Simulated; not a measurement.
M(CO)6 with several metals: PBE0-D4/def2-TZVP single points on relaxed structures, gas phase. Core potentials for Mo, W, no spin–orbit coupling. HOMO and LUMO are taken over both spins. Singlets are spin-restricted. Sets without diffuse functions give affinities that are too small. The spins of the ions were chosen, not always searched. Names give formal oxidation states. A dash marks a value that wasn't run or was left out as unsound. The structures are stationary points that may keep the symmetry of their start. Remarks come from the PBE and PBE0 runs and from stability tests at other levels; not every state was tested. A HOMO above zero means that the electron is unbound at that level and held by the basis, or that self-interaction error raises the level; the energy of removing that electron tells which. HOMO above LUMO (over both spins in singlets and doublets, within one spin in higher multiplets; at PBE or PBE0), or a gap under 0.15 eV within one spin, warns that the state may not be the lowest or that an electron is smeared out.

```csv
species,atoms,state,geometry,HOMO (eV),LUMO (eV),gap (eV),vertical IE (eV),vertical EA (eV),lowest of the spins relaxed,point group (within 0.1 Å),remarks
W(CO)6 (WC6O6),13,singlet,r2SCAN-D4/def2-SVP,-7.22,-2.07,5.14,8.76,0.53,"singlet, of singlet/triplet",Oh,"HOMO above zero (-1 doublet), gap within one spin near zero at PBE or PBE0 (-1 doublet)"
Mo(CO)6 (MoC6O6),13,singlet,PBE-D4/def2-SVP,-7.39,-2.05,5.33,8.89,0.51,"singlet, of singlet/triplet",Oh,"HOMO above zero (-1 doublet), gap within one spin near zero at PBE or PBE0 (-1 doublet)"
V(CO)6 (VC6O6),13,doublet; reduced ion singlet,PBE-D4/def2-SVP,-6.63,-4.32,2.31,–,2.91,–,–,no other spin run
Cr(CO)6 (CrC6O6),13,singlet,PBE-D4/def2-SVP,-7.60,-1.62,5.98,8.88,0.04,"singlet, of singlet/triplet",Oh,"restricted SCF unstable in HF, HOMO above zero (-1 doublet), gap within one spin near zero at PBE or PBE0 (-1 doublet)"
```

The gap (eV) runs from 2.31 (V(CO)6) to 5.98 (Cr(CO)6). The vertical IE (eV) runs from 8.76 (W(CO)6) to 8.89 (Mo(CO)6). The vertical EA (eV) runs from 0.04 (Cr(CO)6) to 2.91 (V(CO)6).

Wall time of the runs with 13 atoms in the input, where recorded: r2SCAN-D4/def2-SVP relaxation, 12 s; PBE-D4/def2-SVP relaxation (3 runs), 13 to 14 s each; PBE0-D4/def2-TZVP single point (14 runs), 13 s to 5.2 min each. They ran on 4 threads of various Arm Neoverse and Intel Xeon processors. Launch command: `dft run in.yaml --threads 4 --pin off --events-out ev --progress --plain --max-ram 9574MiB`. Each time covers all that its run computed. The hosts were shared, and the program was a development build.
